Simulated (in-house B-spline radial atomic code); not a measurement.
# Solving the quasi-particle equation for 6p up of At III (At2+)

Configuration [Xe] 4f14 5d10 6s2 6p3, highest spin, start PBE0; correlation leaves out the 13 deepest shells, empty levels kept to 6000 hartree. Computed with a B-spline radial code for spherical atoms: all electrons, scalar-relativistic (spin-free one-electron X2C), finite nucleus, each spin shell either full or empty, empty states to l = 9 with an (l + 1/2)⁻⁴ tail; G0W0 by contour deformation at full frequency.

Spin-orbit coupling, left out, splits p levels strongly here.

Spin-orbit coupling splits this shell strongly; the level is its average.

At the mean-field level ε = -25.431 eV the matrix elements are Σx = -19.711 eV, v_xc = -16.626 eV and Σc(ε) = -0.418 eV, and the slope of the correlation self-energy is dΣc/dω = -0.0506. The quasi-particle energy solves E = ε + Σx − v_xc + Σc(E).

**Question.** What does the linearised equation give?

**Answer.** Z = 1/(1 − dΣc/dω) = 1/1.0506 = 0.9518. The first-order shift is Σx − v_xc + Σc(ε) = -19.711 − (-16.626) + (-0.418) = -3.503 eV, so E ≈ ε + Z × shift = -25.431 + 0.9518 × (-3.503) = -28.765 eV.

**Question.** How does that compare with the full solution and with static screening?

**Answer.** Solving the equation at full frequency dependence gives E = -28.757 eV, where Σc = -0.240 eV and the weight is 0.946; the linearised value is off by 8 meV. Leaving Z out would give -28.934 eV. Static COHSEX puts -1.615 eV in place of Σc and gives -30.131 eV, 1.37 eV deeper.

The calculation behind this took 0.9 s on one thread of Intel Xeon 6975P-C (Granite Rapids). The host was shared, so the time is rough.
